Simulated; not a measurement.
Values are calculated unless marked as measured or tabulated.
Species: Ac+. Configuration: [Rn] 6d1 7s1 (not the ground configuration). Code: a radial shooting solver on a logarithmic mesh with Libxc functionals. Model: scalar-relativistic Kohn-Sham, LDA (Slater exchange, Perdew-Wang correlation), spin-unpolarised, spherical densities, point nucleus.

Radial electron density D(r) = 4 pi r^2 rho(r):

```
   r/bohr * D(r) (the largest magnitude, 172, reaches the edge; | marks zero)
 0.000662 |  *
0.0007768 |   *
0.0009116 |    *
 0.001061 |     *
 0.001245 |       *
 0.001462 |         *
 0.001715 |           *
 0.002013 |             *
 0.002362 |                *
 0.002772 |                   *
 0.003227 |                       *
 0.003787 |                          *
 0.004444 |                              *
 0.005215 |                                 *
  0.00612 |                                    *
 0.007181 |                                      *
 0.008427 |                                        *
 0.009811 |                                        *
  0.01151 |                                       *
  0.01351 |                                     *
  0.01586 |                                   *
  0.01861 |                                   *
  0.02183 |                                    *
  0.02562 |                                        *
  0.02983 |                                             *
    0.035 |                                                  *
  0.04108 |                                                      *
  0.04821 |                                                      *
  0.05657 |                                                  *
  0.06639 |                                             *
   0.0779 |                                           *
  0.09069 |                                             *
   0.1064 |                                                 *
   0.1249 |                                                    *
   0.1466 |                                                *
    0.172 |                                       *
   0.2018 |                                *
   0.2369 |                               *
   0.2757 |                                   *
   0.3236 |                                    *
   0.3797 |                              *
   0.4456 |                     *
   0.5229 |              *
   0.6137 |           *
   0.7202 |          *
   0.8384 |        *
   0.9839 |      *
    1.155 |    *
    1.355 |  *
     1.59 |  *
    1.866 | *
     2.19 |*
    2.549 |*
    2.991 |*
     3.51 *
    4.119 *
    4.834 *
    5.673 *
    6.657 *
     7.75 *
    9.095 *
    10.67 *
```

D(r) has 4 maxima, at r = 0.00913, 0.0445, 0.124, 0.308 bohr, and minima at 0.0182, 0.0785, 0.220 bohr, inside which lie 1.85, 10.89, 30.14 electrons.

The calculation behind this took 0.18 s of wall time on one thread (processor not recorded).
